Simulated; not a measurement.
Species: Pa2+. Configuration: [Rn] 5f3 (not the ground configuration). Calculated with a radial shooting solver on a logarithmic mesh with Libxc functionals: scalar-relativistic Kohn-Sham, B86b exchange with PBE correlation, spin-unpolarised, spherical densities, finite nucleus; Fermi nuclear charge, rms radius 5.6995 fm.

Normalised radial functions P(r) = r R(r), r in bohr:

```
   r/bohr * 5d, o 6p, + 5f (the largest magnitude, 1.21, reaches the edge; | marks zero, & curves that meet)
 0.001148                             &
 0.001336                             &
 0.001543                             &
 0.001796                             &
 0.002074                             &
 0.002415                             &
 0.002789                             &
 0.003247                             &
  0.00375                             &
 0.004365                             &
 0.005041                             &o
 0.005869                             &o
 0.006778                             &o
 0.007891                             &o
 0.009113                             &o
  0.01061                             & o
  0.01225                             & o
  0.01415                             +*o
  0.01647                             +* o
  0.01902                             +* o
  0.02215                             + *o
  0.02558                             + *o
  0.02978                             +  &
  0.03439                             +  o*
  0.04003                             +  o *
  0.04623                             + o   *
  0.05382                             |&      *
  0.06216                             o+       *
  0.07236                           o |+        *
  0.08357                          o  | +        *
  0.09729                         o   |  +      *
   0.1124                        o    |   +    *
   0.1308                         o   |    +*
   0.1511                           o | *   +
   0.1759                         *   o      +
   0.2031                    *        |  o    +
   0.2364                *            |     o  +
   0.2731              *              |      o+
   0.3153               *             |     o+
   0.3671                    *        | o  +
    0.424                           & |+
   0.4936                      o   +  |       *
     0.57                   o  +      |                *
   0.6636                  +o         |                       *
   0.7664               +      o      |                          *
   0.8922            +               o|                          *
     1.03           +                 |     o                *
      1.2           +                 |            o    *
    1.385            +                |            *   o
    1.613             +               |       *          o
    1.863               +             |    *             o
    2.168                 +           | *             o
    2.504                    +        |*          o
    2.915                      +      *       o
    3.367                        +    *    o
    3.919                         +   *  o
    4.526                          +  *o
    5.269                           + *o
    6.086                            +&
```

5d: eigenvalue -102.03 eV, 2 radial nodes at r = 0.158, 0.435 bohr, <r> = 0.909 bohr, 90 % of the charge inside 1.33 bohr. 6p: eigenvalue -33.103 eV, 4 radial nodes at r = 0.0604, 0.172, 0.397, 0.908 bohr, <r> = 1.88 bohr, 90 % of the charge inside 2.71 bohr. 5f: eigenvalue -12.349 eV, 1 radial node at r = 0.450 bohr, <r> = 1.65 bohr, 90 % of the charge inside 2.75 bohr.

Timing: the run behind this needed 0.23 s of wall time on one thread (processor not recorded).
